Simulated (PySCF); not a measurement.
Ga2(mu-NMe2)2(H)4 (C4H16Ga2N2), SMILES [GaH2][N](C)C.[GaH2][N](C)C (of the two monomers; the molecule is their bridged dimer), neutral, multiplicity 1.

Geometry: r2SCAN-D4/def2-SVP. The isomer is the one that the SMILES or the coordinates give; other isomers of the formula were not compared.

Level of theory: ωB97X/def2-SVP in PySCF.

Symmetry labels are those of the subgroup C2v that the program uses (full group C2v).

Task: List the valence orbital energies around the gap with their symmetry. (An estimate is asked for; the answer gives what the named calculation found.)

Result: 
```json
[
 {"orbital": "HOMO−7", "symmetry": "A1", "energy (eV)": "-13.10"},
 {"orbital": "HOMO−6", "symmetry": "B2", "energy (eV)": "-12.93"},
 {"orbital": "HOMO−5", "symmetry": "A1", "energy (eV)": "-11.99"},
 {"orbital": "HOMO−4", "symmetry": "B2", "energy (eV)": "-11.14"},
 {"orbital": "HOMO−3", "symmetry": "A1", "energy (eV)": "-10.47"},
 {"orbital": "HOMO−2", "symmetry": "B1", "energy (eV)": "-10.39"},
 {"orbital": "HOMO−1", "symmetry": "A2", "energy (eV)": "-9.95"},
 {"orbital": "HOMO", "symmetry": "B1", "energy (eV)": "-9.49"},
 {"orbital": "LUMO", "symmetry": "B2", "energy (eV)": "2.05"},
 {"orbital": "LUMO+1", "symmetry": "A1", "energy (eV)": "2.96"},
 {"orbital": "LUMO+2", "symmetry": "A2", "energy (eV)": "3.34"},
 {"orbital": "LUMO+3", "symmetry": "A1", "energy (eV)": "3.72"}
]
```
